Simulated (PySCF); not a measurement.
C3H10BN.
SMILES with atom numbers: `[BH3-:1][NH2+:2][CH:3]1[CH2:4][CH2:5]1` (hydrogens: H6, H7, H8 on B1; H9, H10 on N2; H11 on C3; H12, H13 on C4; H14, H15 on C5)

Computed, not measured: PBE0-D3(BJ)/def2-SVP geometry optimisation, gas phase in PySCF 2.14.0.

List the bond lengths, angles and torsions at this level.

```
               bond  length (Å)   order
              B1–N2       1.631  single
              N2–C3       1.454  single
              C3–C4       1.486  single
              C4–C5       1.506  single
              C3–C5       1.497  single
B1–H6, B1–H7, B1–H8       1.226  single
      N2–H9, N2–H10       1.022  single
             C3–H11       1.093  single
     C4–H12, C5–H14       1.093  single
     C4–H13, C5–H15       1.094  single
```

Bonds in one row agree within 0.01 Å and their mean is given. Orders are formal, as drawn. A selection of angles:
```
     angle  degrees
  N2–B1–H6    104.9
  H6–B1–H7    113.0
  B1–N2–C3    115.3
  B1–N2–H9    107.8
  C3–N2–H9    109.4
 H9–N2–H10    105.8
  N2–C3–C4    118.8
  N2–C3–C5    120.6
 N2–C3–H11    110.9
  C4–C3–C5     60.6
 C4–C3–H11    118.5
 C5–C3–H11    119.4
  C3–C4–C5     60.0
 C3–C4–H12    117.9
 C3–C4–H13    117.3
 C5–C4–H12    119.3
 C5–C4–H13    118.1
H12–C4–H13    113.9
```

Torsions: B1–N2–C3–C4 -86° (synclinal); N2–C3–C4–C5 -111° (anticlinal); N2–C3–C5–C4 108° (anticlinal). The mirror-image conformer, all signs reversed, is as good.

The 3-membered ring C3–C4–C5 has internal angles of 59.3° to 60.6°. N2 (nitrogen bonded to B, C and 2 H) is distorted tetrahedral (angles from 105.8° to 115.3°). Of the pairs four or more bonds apart, H10···H13 is among the closest relative to their van der Waals radii: 2.45 Å, 102 % of the sum of Bondi's values. B1 (four-coordinate boron) is distorted tetrahedral (angles from 104.9° to 113.2°).

Point group: C1 (no symmetry element, even within 0.4 Å). Whether it is a minimum is left open (no frequencies). One conformer, not necessarily the lowest.

Time: 39 s wall; peak memory 0.51 GiB. Hardware: Intel Xeon Platinum 8488C, one thread (shared host). That covers the optimisation of the geometry.
